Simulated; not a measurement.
These are the eigenvalues of the occupied orbitals of an atom or ion with whole-number occupations (hartree). Calculated with a radial shooting solver on a logarithmic mesh with Libxc functionals: Dirac Kohn-Sham, LDA (Slater exchange, Perdew-Wang correlation), spin-unpolarised, spherical densities, finite nucleus; Fermi nuclear charge, rms radius of each element as measured or else 0.836 A^(1/3) + 0.57 fm.

orbital  eigenvalue
1s1/2     -4827.333
2s1/2     -1096.498
2p1/2     -1069.763
2p3/2     -902.6746
3s1/2     -424.3452
3p1/2     -413.7745
3p3/2     -369.9284
3d3/2     -355.6337

Which element is it, and in what charge state? The configuration may be excited. Open shells, if any, fill j = l - 1/2 first.

Answer. Z = 95, americium, charge +75: Am75+ in [Ar] 3d2. The list shows which subshells hold electrons but not how many an open one holds; the 1s level, -4827.3 hartree, gives Z - s = 98.3 by -(Z - s)^2/2, which with screening and relativity narrows Z to a few neighbours, and the depths of the outer levels then fix element, charge and occupations together.

Cost: the run behind this needed 0.04 s of wall time on one thread (processor not recorded).
